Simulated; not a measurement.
## Nudged elastic band run: CH₆Al₂O

The input (input.yaml):

```yaml
crystal:
  periodic: [false, false, false]
  atoms:
    - { symbol: C, position_ang: [-1.17046, -0.254481, -1.364159] }
    - { symbol: Al, position_ang: [0.219889, -0.332317, 0.037279] }
    - { symbol: O, position_ang: [1.135445, -1.786046, 0.230892] }
    - { symbol: Al, position_ang: [0.916104, 1.484311, 1.748103] }
    - { symbol: H, position_ang: [-2.054541, -0.835779, -1.06557] }
    - { symbol: H, position_ang: [-1.511169, 0.769669, -1.560009] }
    - { symbol: H, position_ang: [-0.820248, -0.673235, -2.317197] }
    - { symbol: H, position_ang: [0.992965, -2.552342, -0.340374] }
    - { symbol: H, position_ang: [0.224639, 1.624926, 3.185403] }
    - { symbol: H, position_ang: [2.067355, 2.555275, 1.445652] }
basis:
  gaussian: { orbitals: "6-31G*" }
hamiltonian:
  xc: b3lyp
neb:
  order_check: false
  images: 5
  f_tol: 0.03
  max_iterations: 43
  final_atoms:
    - { symbol: C, position_ang: [-1.16843589, -0.2514364, -1.36768466] }
    - { symbol: Al, position_ang: [0.20026341, -0.33782485, 0.05477176] }
    - { symbol: O, position_ang: [1.07497012, -1.81089677, 0.28513496] }
    - { symbol: Al, position_ang: [0.94454484, 1.49687003, 1.72370304] }
    - { symbol: H, position_ang: [-1.95334523, -1.00504958, -1.21443043] }
    - { symbol: H, position_ang: [-1.6620025, 0.72684015, -1.41843111] }
    - { symbol: H, position_ang: [-0.72893368, -0.44620905, -2.35589809] }
    - { symbol: H, position_ang: [0.91248972, -2.59133805, -0.26086472] }
    - { symbol: H, position_ang: [2.11573903, 2.5367621, 1.39266728] }
    - { symbol: H, position_ang: [0.26468918, 1.68226342, 3.16105199] }
  initial_path:
    images:
      - { positions_ang: [[-1.17046, -0.254481, -1.364159], [0.219889, -0.332317, 0.037279], [1.135445, -1.786046, 0.230892], [0.916104, 1.484311, 1.748103], [-2.054541, -0.835779, -1.06557], [-1.511169, 0.769669, -1.560009], [-0.820248, -0.673235, -2.317197], [0.992965, -2.552342, -0.340374], [0.224639, 1.624926, 3.185403], [2.067355, 2.555275, 1.445652]] }
      - { positions_ang: [[-1.21876605, -0.23774214, -1.41667315], [0.15382804, -0.30517562, 0.01746775], [1.05896893, -1.72495874, 0.27135321], [0.93701635, 1.42636462, 1.73780449], [-2.05725666, -0.89085657, -1.18237445], [-1.62957772, 0.75886602, -1.57463972], [-0.82490346, -0.57319887, -2.37610825], [1.11622929, -2.50762493, -0.05561971], [0.92953749, 1.75942271, 2.56910953], [1.5349028, 2.29488453, 2.00970032]] }
      - { positions_ang: [[-1.26707209, -0.22100329, -1.46918731], [0.08776708, -0.27803424, -0.00234351], [0.98249285, -1.66387148, 0.31181442], [0.9579287, 1.36841823, 1.72750599], [-2.05997233, -0.94593414, -1.2991789], [-1.74798643, 0.74806304, -1.58927044], [-0.82955893, -0.47316274, -2.43501951], [1.23949359, -2.46290786, 0.22913457], [1.63443597, 1.89391942, 1.95281606], [1.00245059, 2.03449406, 2.57374864]] }
      - { positions_ang: [[-1.31537814, -0.20426443, -1.52170146], [0.02170612, -0.25089287, -0.02215476], [0.90601678, -1.60278422, 0.35227563], [0.97884104, 1.31047185, 1.71720748], [-2.06268799, -1.00101171, -1.41598336], [-1.86639515, 0.73726006, -1.60390117], [-0.83421439, -0.3731266, -2.49393076], [1.36275788, -2.41819079, 0.51388886], [2.33933446, 2.02841614, 1.33652258], [0.46999839, 1.77410359, 3.13779696]] }
      - { positions_ang: [[-1.26639739, -0.21998842, -1.47036253], [0.08122522, -0.27987019, 0.00348741], [0.96233456, -1.67215507, 0.3298954], [0.96740898, 1.37260457, 1.71937267], [-2.0262404, -1.00235767, -1.34879905], [-1.79826427, 0.73378676, -1.54207781], [-0.79912082, -0.39748742, -2.44791987], [1.21266849, -2.47590655, 0.25563766], [2.26480265, 2.19786479, 1.35523748], [0.40156199, 1.7434902, 3.14554863]] }
      - { positions_ang: [[-1.21741664, -0.23571241, -1.4190236], [0.14074431, -0.30884752, 0.02912958], [1.01865234, -1.74152592, 0.30751518], [0.95597691, 1.4347373, 1.72153785], [-1.98979281, -1.00370362, -1.28161474], [-1.73013339, 0.73031345, -1.48025446], [-0.76402725, -0.42184824, -2.40190898], [1.06257911, -2.5336223, -0.00261353], [2.19027084, 2.36731345, 1.37395238], [0.33312558, 1.71287681, 3.15330031]] }
      - { positions_ang: [[-1.16843589, -0.2514364, -1.36768466], [0.20026341, -0.33782485, 0.05477176], [1.07497012, -1.81089677, 0.28513496], [0.94454484, 1.49687003, 1.72370304], [-1.95334523, -1.00504958, -1.21443043], [-1.6620025, 0.72684015, -1.41843111], [-0.72893368, -0.44620905, -2.35589809], [0.91248972, -2.59133805, -0.26086472], [2.11573903, 2.5367621, 1.39266728], [0.26468918, 1.68226342, 3.16105199]] }
```

Run as:

```bash
$ dft run input.yaml --threads 1 --pin off --max-ram 2048MiB --backend cpu --events-out ev --progress --plain --runs-dir out
```

Output, in part (warnings, iteration lines, the closing report on the highest movable image, with atoms numbered from 0):

```
NEB end point (image 0): max|allowed force component| = 6.540e-3 eV/Å (the criterion of neb.relax_end_points is 1.000e-2)
NEB end point (image 6): max|allowed force component| = 6.725e-3 eV/Å (the criterion of neb.relax_end_points is 1.000e-2)
NEB iter   1: max|band force component| = 4.657e1 eV/Å  barrier→ = 17.4687 eV  barrier← = 17.4684 eV  Δτ_max = 0.1916 Å  (179 SCF iters)
NEB iter   2: max|band force component| = 1.873e1 eV/Å  barrier→ = 8.1949 eV  barrier← = 8.1946 eV  Δτ_max = 0.1913 Å  (143 SCF iters)
NEB iter   3: max|band force component| = 9.147e0 eV/Å  barrier→ = 5.3008 eV  barrier← = 5.3005 eV  Δτ_max = 0.1894 Å  (139 SCF iters)
NEB iter   4: max|band force component| = 3.942e0 eV/Å  barrier→ = 3.4209 eV  barrier← = 3.4206 eV  Δτ_max = 0.1887 Å  (137 SCF iters)
NEB iter   5: max|band force component| = 2.554e0 eV/Å  barrier→ = 2.4263 eV  barrier← = 2.4260 eV  Δτ_max = 0.1970 Å  (135 SCF iters)
NEB iter   6: max|band force component| = 2.366e0 eV/Å  barrier→ = 2.0997 eV  barrier← = 2.0994 eV  Δτ_max = 0.2000 Å  (136 SCF iters)
NEB iter   7: max|band force component| = 2.086e0 eV/Å  barrier→ = 1.5021 eV  barrier← = 1.5018 eV  Δτ_max = 0.2000 Å  (134 SCF iters)
NEB iter   8: max|band force component| = 1.822e0 eV/Å  barrier→ = 0.8912 eV  barrier← = 0.8909 eV  Δτ_max = 0.1975 Å  (129 SCF iters)
NEB iter   9: max|band force component| = 1.253e0 eV/Å  barrier→ = 0.6404 eV  barrier← = 0.6401 eV  Δτ_max = 0.2000 Å  (133 SCF iters)
NEB iter  10: max|band force component| = 1.087e0 eV/Å  barrier→ = 0.5179 eV  barrier← = 0.5176 eV  Δτ_max = 0.2000 Å  (130 SCF iters)
NEB iter  11: max|band force component| = 6.593e-1 eV/Å  barrier→ = 0.4084 eV  barrier← = 0.4081 eV  Δτ_max = 0.1970 Å  (130 SCF iters)
NEB iter  12: max|band force component| = 2.692e-1 eV/Å  barrier→ = 0.3230 eV  barrier← = 0.3227 eV  CI = image 3  Δτ_max = 0.1996 Å  (128 SCF iters)
NEB iter  13: max|band force component| = 1.843e-1 eV/Å  barrier→ = 0.2127 eV  barrier← = 0.2124 eV  CI = image 3  Δτ_max = 0.1988 Å  (130 SCF iters)
NEB iter  14: max|band force component| = 2.243e-1 eV/Å  barrier→ = 0.1373 eV  barrier← = 0.1370 eV  CI = image 3  Δτ_max = 0.1001 Å  (123 SCF iters)
NEB iter  15: max|band force component| = 1.324e-1 eV/Å  barrier→ = 0.1136 eV  barrier← = 0.1133 eV  CI = image 3  Δτ_max = 0.1997 Å  (120 SCF iters)
NEB iter  16: max|band force component| = 1.275e-1 eV/Å  barrier→ = 0.0738 eV  barrier← = 0.0735 eV  CI = image 3  Δτ_max = 0.2000 Å  (125 SCF iters)
NEB iter  17: max|band force component| = 6.190e-1 eV/Å  barrier→ = 0.0541 eV  barrier← = 0.0538 eV  CI = image 2  Δτ_max = 0.0998 Å  (124 SCF iters)
NEB iter  18: max|band force component| = 4.826e-1 eV/Å  barrier→ = 0.0516 eV  barrier← = 0.0513 eV  CI = image 3  Δτ_max = 0.1363 Å  (116 SCF iters)
NEB iter  19: max|band force component| = 6.967e-2 eV/Å  barrier→ = 0.0508 eV  barrier← = 0.0505 eV  CI = image 3  Δτ_max = 0.0901 Å  (119 SCF iters)
NEB iter  20: max|band force component| = 5.586e-2 eV/Å  barrier→ = 0.0505 eV  barrier← = 0.0503 eV  CI = image 3  Δτ_max = 0.0357 Å  (119 SCF iters)
NEB iter  21: max|band force component| = 4.963e-2 eV/Å  barrier→ = 0.0506 eV  barrier← = 0.0503 eV  CI = image 3  Δτ_max = 0.1896 Å  (117 SCF iters)
NEB iter  22: max|band force component| = 1.397e-1 eV/Å  barrier→ = 0.0520 eV  barrier← = 0.0517 eV  CI = image 3  Δτ_max = 0.0344 Å  (124 SCF iters)
NEB iter  23: max|band force component| = 1.064e-1 eV/Å  barrier→ = 0.0515 eV  barrier← = 0.0512 eV  CI = image 3  Δτ_max = 0.0947 Å  (121 SCF iters)
NEB iter  24: max|band force component| = 1.040e-1 eV/Å  barrier→ = 0.0510 eV  barrier← = 0.0508 eV  CI = image 3  Δτ_max = 0.0543 Å  (120 SCF iters)
NEB iter  25: max|band force component| = 1.851e-2 eV/Å  barrier→ = 0.0510 eV  barrier← = 0.0507 eV  CI = image 3  Δτ_max = 0.0000 Å  (248 SCF iters)
Total energy: -16376.92174751 eV, -601.8407735446 hartree
Atom 0 at    -1.249631    -0.250431    -1.263362 Å, force    -0.000735    -0.003834    -0.001823 eV/Å
Atom 1 at     0.285075    -0.332204    -0.023770 Å, force     0.001918     0.002444     0.000139 eV/Å
Atom 2 at     1.355961    -1.686282    -0.099372 Å, force    -0.000199    -0.002861    -0.003313 eV/Å
Atom 3 at     0.908194     1.400126     1.816305 Å, force    -0.006832    -0.001528    -0.000539 eV/Å
Atom 4 at    -2.144124    -0.683733    -0.792688 Å, force    -0.000339     0.001089     0.000633 eV/Å
Atom 5 at    -1.503387     0.784812    -1.524334 Å, force     0.000158     0.003224    -0.000472 eV/Å
Atom 6 at    -1.080769    -0.799086    -2.198889 Å, force    -0.001792    -0.001044    -0.000315 eV/Å
Atom 7 at     1.220884    -2.386525    -0.751996 Å, force     0.002126    -0.000093     0.002181 eV/Å
Atom 8 at     2.162769     1.224510     2.789504 Å, force     0.002615     0.002108     0.002181 eV/Å
Atom 9 at     0.045007     2.728793     2.048622 Å, force     0.003080     0.000494     0.001326 eV/Å
Dipole moment:    -0.250817    -0.165105    -0.343905 e Å
```

The run converged. A vibrational analysis at the climbing image gives one clearly imaginary mode, 89i cm⁻¹: a first-order saddle point.

Final band (atoms are numbered from 1 in the order of the input):

| image | path coordinate (Å) | energy (kcal/mol) | dihedral O3–Al2–Al4–H10 (°) |
| --- | --- | --- | --- |
| 0 | 0.00 | 0.0 | 90 |
| 1 | 0.99 | 0.2 | 114 |
| 2 | 1.98 | 0.8 | 146 |
| 3 | 2.97 | 1.2 | 180 |
| 4 | 3.92 | 0.9 | -149 |
| 5 | 4.87 | 0.3 | -118 |
| 6 | 5.82 | 0.0 | -90 |

Run time: 16 min on 1 thread of Intel(R) Xeon(R) Processor @ 2.50GHz (Skylake/Cascade Lake), on a shared host, peak memory 0.17 GiB.
